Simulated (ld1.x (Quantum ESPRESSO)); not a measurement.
# Transferability test, TM potential for U (Z = 92)

uranium, norm-conserving Troullier–Martins (Kleinman–Bylander form), made with ld1.x (Quantum ESPRESSO) 7.5 (PBE, fully relativistic). Core [Rn], reference 5f3 6d1 7s0 7p0 (charge +2). Waves: 7s (bound, empty): rc 2.85 bohr; 7p (bound, empty): rc 3.15 bohr; 6d (bound): rc 2.70 bohr; 5f (bound): rc 1.35 bohr. Local part: all-electron potential smoothed inside 1.60 bohr (lloc = -1). Core correction: Bessel-smoothed model core, default radius (core density twice the valence density).

Open shells are filled in proportion to 2j + 1 (rel_dist='average').

Energies are relative to the spin-unpolarised reference configuration 5f3 6d1 7s0 7p0; without spin polarisation the order of configurations can differ from experiment. Not all tests gave a result: 2 of 7 tests not solved or not reliable. Left out of the table: 5f3 6d1 7s2 7p0 (solver errors, printed error -170 eV); 5f3 6d2 7s1 7p0 (pseudo-atom not self-consistent, printed error +2.1 eV).

```
valence configuration  charge  ΔE all-electron (eV)  error AE − PS (meV)
      5f3 6d1 7s1 7p0      +1               -12.048                  -25
      5f3 6d0 7s0 7p0      +3                18.112                 -118
      5f2 6d1 7s2 7p0      +1               -10.471                 -680
```

Task: What are ΔE and the potential's error for 5f3 6d1 7s0 7p1?

Result: ΔE = -8.141 eV all-electron; the error (AE − PS) is +7.9 meV.

Task: What are ΔE and the potential's error for 5f3 6d1 7s1 7p1?

Result: ΔE = -15.639 eV all-electron; the error (AE − PS) is -1.0 meV.

Note: ghost states, extra bound levels that the all-electron valence spectrum of the same l lacks: s at -172.5 eV, p1/2 at -86.3 eV, p3/2 at -54.4 eV, s at -27.5 eV. A true bound ghost makes a file unfit for plane-wave use.

The calculation behind this needed 5.3 s on one thread (processor not recorded).
